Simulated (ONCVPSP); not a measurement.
**Logarithmic derivatives: vanadium (V), ONCV**

V (Z = 23), optimised norm-conserving Vanderbilt (ONCV), made with ONCVPSP 4.0.1 (BLYP, scalar-relativistic). Core [Ne] 3s2, reference 3p6 3d3 4s2. Waves: 4s: rc 2.75 bohr, ncon 4, nbas 8, qcut 2.8 1/bohr, 2 projectors, debl 3.5 Ha; 3p: rc 1.50 bohr, ncon 3, nbas 6, qcut 10.5 1/bohr, 3 projectors, debl 2.1 Ha; 3d: rc 1.30 bohr, ncon 3, nbas 8, qcut 11.9 1/bohr, 1 projector. Local part: polynomial inside 1.15 bohr (lpopt 5, dvloc0 1 Ha). Core correction: Teter function, fcfact 3, rcfact 1.45.

The phase is arctan(r·R′/R) of the radial function R(r), unwrapped; energies in Ha, scanned from -3 to 5 Ha. A pole is an energy at which the radial function vanishes at the test radius. The pseudo phase is shifted by a multiple of π to meet the all-electron one at the reference energy, and phase errors are pseudo minus all-electron; the curves can meet again beyond the range given. Levels narrower than the energy grid can be missing from the lists of poles. n/a: not evaluated, since a narrow level or a reset projector energy made the automatic matching unsafe.

```csv
channel,radius (bohr),reference energy (Ha),"poles, all-electron","poles, pseudo",unbroken range about the reference energy with phases within 0.05 rad,phase error 1 Ha above the reference energy (rad)
s,2.79,-0.17,"0.76, 4.46","0.59, 0.90, 4.35",n/a,n/a
p,1.52,-1.61,-0.90,-0.90,the whole range,-0.000
d,1.32,-0.19,1.32,1.38,below 2.8,+0.005
```

Note: no bound ghost flagged; GHOST(+) flagged for s at 19.9 eV.

Phases in the p channel:

```json
{"E (Ha)": "-2.98", "all-electron": "0.849", "pseudo": "0.849"}
{"E (Ha)": "-2.54", "all-electron": "0.404", "pseudo": "0.405"}
{"E (Ha)": "-2.10", "all-electron": "-0.570", "pseudo": "-0.570"}
{"E (Ha)": "-1.66", "all-electron": "-1.213", "pseudo": "-1.213"}
{"E (Ha)": "-1.22", "all-electron": "-1.467", "pseudo": "-1.467"}
{"E (Ha)": "-0.78", "all-electron": "-1.601", "pseudo": "-1.601"}
{"E (Ha)": "-0.34", "all-electron": "-1.694", "pseudo": "-1.694"}
{"E (Ha)": "0.10", "all-electron": "-1.775", "pseudo": "-1.775"}
{"E (Ha)": "0.54", "all-electron": "-1.860", "pseudo": "-1.860"}
{"E (Ha)": "0.98", "all-electron": "-1.966", "pseudo": "-1.966"}
{"E (Ha)": "1.42", "all-electron": "-2.117", "pseudo": "-2.117"}
{"E (Ha)": "1.86", "all-electron": "-2.368", "pseudo": "-2.367"}
{"E (Ha)": "2.30", "all-electron": "-2.812", "pseudo": "-2.812"}
{"E (Ha)": "2.74", "all-electron": "-3.429", "pseudo": "-3.429"}
{"E (Ha)": "3.18", "all-electron": "-3.908", "pseudo": "-3.908"}
{"E (Ha)": "3.62", "all-electron": "-4.176", "pseudo": "-4.176"}
{"E (Ha)": "4.06", "all-electron": "-4.330", "pseudo": "-4.330"}
{"E (Ha)": "4.50", "all-electron": "-4.427", "pseudo": "-4.427"}
{"E (Ha)": "4.94", "all-electron": "-4.494", "pseudo": "-4.494"}
```

Run time: the ONCVPSP run behind this took 2.7 s of wall time on one thread (processor not recorded).
